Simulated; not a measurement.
The gradient vanishes at this geometry of [disilylmethane]+ (point group C2).

```xyz
11

Si     1.2531     0.7864     0.1269
C      0.2882    -0.9033    -0.1558
Si    -1.4835    -0.0646    -0.0023
H      2.4741     0.2274    -0.5415
H      0.6288     1.8880    -0.6299
H      1.3688     1.0197     1.5736
H      0.5774    -1.5996     0.6321
H      0.3671    -1.3605    -1.1428
H     -1.8507     0.4906    -1.3129
H     -1.5193     0.9019     1.1115
H     -2.1044    -1.3861     0.3413
```
Charge +1, spin multiplicity 2.

### Question
A frequency calculation with r2SCAN/def2-TZVP, unrestricted follows. What does it show?

### Answer
Minimum. Harmonic wavenumbers (cm⁻¹): 139, 174, 208, 407, 424, 478 (the lowest ones). No other multiplicity that converged ends lower. At this point <S²> = 0.76.
